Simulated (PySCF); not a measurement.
**Relative stability**

The two ends of one reaction step of CH5BFN, closed shell (PBE0-D4/def2-TZVP).

A:

| atom | x (Å) | y (Å) | z (Å) |
| --- | --- | --- | --- |
| B1 | -0.5266 | -0.1403 | -0.0234 |
| C2 | 0.3991 | 1.1225 | 0.0236 |
| N3 | -0.0666 | -1.4587 | -0.0067 |
| H4 | 0.9074 | -1.6958 | 0.0378 |
| F5 | -1.8605 | 0.0394 | -0.0847 |
| H6 | 1.4632 | 0.8856 | 0.0756 |
| H7 | 0.2324 | 1.7461 | -0.8601 |
| H8 | 0.1464 | 1.7439 | 0.8881 |
| H9 | -0.6887 | -2.2482 | -0.0387 |

B:

```csv
atom,x (Å),y (Å),z (Å)
B1,-1.8349,-0.5340,-0.0941
C2,1.3955,0.8371,0.0793
N3,-1.6457,-1.7531,-0.0987
H4,1.1284,-0.2197,0.0655
F5,-2.0368,0.7433,-0.0897
H6,2.4789,0.9363,0.1389
H7,1.0380,1.3168,-0.8316
H8,0.9397,1.3183,0.9445
H9,-1.5126,-2.7334,-0.1038
```

PySCF 2.14 with density fitting (its default auxiliary sets; JK sets also for MP2 and CCSD(T)); basis: def2-TZVPP; cores frozen in the correlated methods. B3LYP uses VWN-RPA correlation.

Which structure is lower at CCSD(T), and by how much? (Judge from chemistry; the value comes from the calculation.)

By the calculation: A, by 195.5 kJ/mol (electronic energy, against the other). By their contacts, A is CH₅BFN ([CH3][B]([NH2])[F]) and B is a complex of BNHF ([NH][B][F]) + CH₄.

All methods give the same order:

```
   method  E(B) − E(A) (kJ/mol)
    SPW92                 224.0
   PBE-D4                 194.1
r2SCAN-D4                 202.6
  PBE0-D4                 208.4
 B3LYP-D4                 187.3
 BHLYP-D4                 202.8
  wB97M-V                 198.8
       HF                 195.8
      MP2                 193.0
     CCSD                 197.8
  CCSD(T)                 195.5
```

The T1 diagnostic stays at or below 0.012.

Labels in which every atom is bracketed show which atoms are joined, not bond orders.

For scale, one of the runs: CCSD(T)/def2-TZVPP, 194 basis functions, launched by `OMP_NUM_THREADS=4 python run.py`. Hardware: 4 CPU threads of an Intel Xeon, shared host. Wall time 2.8 min; peak host memory 2.5 GiB.
